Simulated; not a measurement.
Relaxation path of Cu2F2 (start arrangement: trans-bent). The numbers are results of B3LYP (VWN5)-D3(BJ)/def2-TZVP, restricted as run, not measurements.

```xyz
4

Cu     0.0000     0.0000    -1.3200
Cu     0.0000     0.0000     1.3200
F     -1.6443     0.0000    -2.2650
F      1.6443     0.0000     2.2650
```
Charge 0, spin multiplicity 1.

Energy above the end point at the optimiser's evaluations (trial steps that it rejected included):

```
evaluation | kcal/mol
        1 | ############################## 37.33
        2 | ######################### 30.55
        3 | ##################### 26.49
        4 | #################### 24.56
        5 | ################# 21.34
        6 | ############# 16.23
        7 | ######## 9.44
        8 | ### 3.13
        9 | # 0.68
       10 |  0.00
       11 |  0.00
```

Distances along the way (Å):

```json
[
 {"evaluation": "1", "Cu1–Cu2": "2.64", "Cu1–F4": "3.94", "Cu2–F3": "3.94"},
 {"evaluation": "3", "Cu1–Cu2": "2.39", "Cu1–F4": "3.39", "Cu2–F3": "3.39"},
 {"evaluation": "5", "Cu1–Cu2": "2.42", "Cu1–F4": "2.94", "Cu2–F3": "2.94"},
 {"evaluation": "7", "Cu1–Cu2": "2.40", "Cu1–F4": "2.38", "Cu2–F3": "2.38"},
 {"evaluation": "9", "Cu1–Cu2": "2.50", "Cu1–F4": "1.93", "Cu2–F3": "1.93"},
 {"evaluation": "11", "Cu1–Cu2": "2.52", "Cu1–F4": "1.99", "Cu2–F3": "1.99"}
]
```

Outcome: the atoms rearrange to a network that is planar, 4 bonds (2 Cu with 2 neighbours, 2 F with 2 neighbours); minimum (D2h).
